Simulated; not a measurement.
Program: an electronic-structure code.

The input (input.yaml):

```yaml
crystal:
  periodic: [false, false, false]
  atoms:
    - { symbol: C, position_ang: [-1.164226, 1.273414, 0.281018] }
    - { symbol: B, position_ang: [0.188072, 0.826493, 1.016898] }
    - { symbol: "N", position_ang: [0.936293, -0.242994, 0.434732] }
    - { symbol: Si, position_ang: [0.514059, -1.590006, -0.84237] }
    - { symbol: H, position_ang: [-1.693476, 0.452852, -0.277251] }
    - { symbol: H, position_ang: [-1.084191, 2.078854, -0.465586] }
    - { symbol: H, position_ang: [-1.924113, 1.563112, 1.07636] }
    - { symbol: H, position_ang: [0.629936, 1.377932, 1.998929] }
    - { symbol: H, position_ang: [1.881672, -0.332079, 0.760694] }
    - { symbol: H, position_ang: [1.334104, -2.604829, -0.260718] }
    - { symbol: H, position_ang: [0.770974, -1.310104, -2.214451] }
    - { symbol: H, position_ang: [-1.014226, 1.373414, 0.281018] }
basis:
  gaussian: { orbitals: STO-3G }
hamiltonian:
  xc: b3lyp
  dispersion: d4
md:
  timestep: 0.25
  n_steps: 25
  ensemble: nvt_nose_hoover
  temperature: 100.0
  initial_velocities: maxwell_boltzmann
  seed: 110477
  nose_hoover: { tau: 100.0, chain_length: 5 }
scf:
  lower_state_search: "off"
```

Command:

```bash
$ dft run input.yaml --threads 1 --pin off --max-ram 2048MiB --backend cpu --events-out ev --progress --plain --runs-dir out
```

Question: What happens when this is run, and what is wrong with the input?

Answer: The last atom was typed 0.18 Å from the first. The program accepted the input, but its numbers aren't properties of this system. All steps were run.

```
md step     0: t =     0.00 fs  T =   100.0 K  F+E_penalty+E_count = -10837.40984530 eV  E_kin = 0.129260 eV  conserved = -10837.28058530 eV  (16 SCF iters)
md step     1: t =     0.25 fs  T = 258714.2 K  F+E_penalty+E_count = -11068.83141202 eV  E_kin = 334.413917 eV  conserved = -10733.05886584 eV  (25 SCF iters)
[... lines left out ...]
Total energy: -11069.41633118 eV, -406.7935470509 hartree
Atom 0 at    -1.795187     0.889296     0.295292 Å, force     7.707913     1.382339    -0.460399 eV/Å
Atom 1 at     0.162828     0.795706     0.989996 Å, force    -4.179078    -2.463906    -1.526013 eV/Å
Atom 2 at     0.939811    -0.226502     0.415543 Å, force     0.107164    -0.875364    -1.161421 eV/Å
Atom 3 at     0.511804    -1.589189    -0.828953 Å, force     0.415591     1.350325     1.771114 eV/Å
Atom 4 at    -1.974303    -0.003461    -0.571328 Å, force    -0.581793     2.708651     3.907003 eV/Å
Atom 5 at    -1.346387     1.747916    -0.268785 Å, force    -1.019542    -0.360504    -0.989361 eV/Å
Atom 6 at    -2.202736     1.541902     1.146356 Å, force    -1.483965    -2.684582    -1.106066 eV/Å
Atom 7 at     0.602698     1.332495     1.931335 Å, force    -0.259235     0.705023    -0.066252 eV/Å
Atom 8 at     1.883671    -0.402411     0.893048 Å, force    -0.756649     0.012819    -0.434866 eV/Å
Atom 9 at     1.398652    -2.652920    -0.310651 Å, force    -0.092697     0.236869    -0.619986 eV/Å
Atom 10 at     0.792069    -1.222132    -2.247197 Å, force     0.149895    -0.002447     0.687436 eV/Å
Atom 11 at     7.550032     6.913020     0.337447 Å, force    -0.007606    -0.009222    -0.001188 eV/Å
Dipole moment:    -0.178240    -0.835609    -0.275581 e Å
```

The B3LYP-D4/STO-3G dynamics run behind this (12 atoms in its input) took 30 s on one thread of Arm Neoverse V2, with a peak memory of 0.082 GiB. The host was shared, so the time is rough. The program was a development build.
